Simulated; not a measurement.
Neutral tennessine inside a hard spherical wall (all orbitals vanish at R), configuration held at [Rn] 5f14 6d10 7s2 7p5 and not refilled when levels cross. Calculated with a radial shooting solver on a logarithmic mesh with Libxc functionals: scalar-relativistic Kohn-Sham, PBEsol, spin-polarised, spherical densities, finite nucleus; open shells are filled with parallel spins first (spin-orbit coupling, left out, can overturn this in heavy ions); Fermi nuclear charge, rms radius 6.13 fm (estimated from 0.836 A^(1/3) + 0.57 fm). Eigenvalues in eV for spin up, with the zero of energy where the potential of the charges vanishes at infinity; a dash marks a level that is unbound or too diffuse for the functional's potential to be trusted. A positive occupied level is held by the wall or, in an anion where self-interaction has pushed it up, behind a barrier. The pressure on the wall is -dE/dV.

R (bohr)  E (hartree)  kinetic (hartree)    e(6p)    e(6d)    e(7s)   e(7p)  e(7d, empty)  e(6f, empty)  pressure (GPa)
free      -52876.9722          73064.690  -103.13  -31.237  -24.781  -6.441             -             -               0
20        -52876.9722          73064.690  -103.13  -31.237  -24.781  -6.441             -             -        < 0.0001
12        -52876.9722          73064.691  -103.13  -31.235  -24.779  -6.440         1.255         3.415        0.000363
6         -52876.9229          73065.032  -101.81  -29.958  -23.625  -5.328         5.746         9.692            4.24
5         -52876.7832          73065.808  -99.813  -28.050  -21.955  -3.402        10.217        13.220            24.1
3.5       -52875.2679          73073.109  -89.978  -19.022  -13.540   9.109        33.885        27.437             528
3         -52872.9496          73083.693  -81.055  -10.855   -4.593  23.361        57.406        39.734            1900

Run times: 7 timed runs behind this took 0.37 to 0.41 s of wall time each (median 0.38 s), on one thread (processor not recorded).
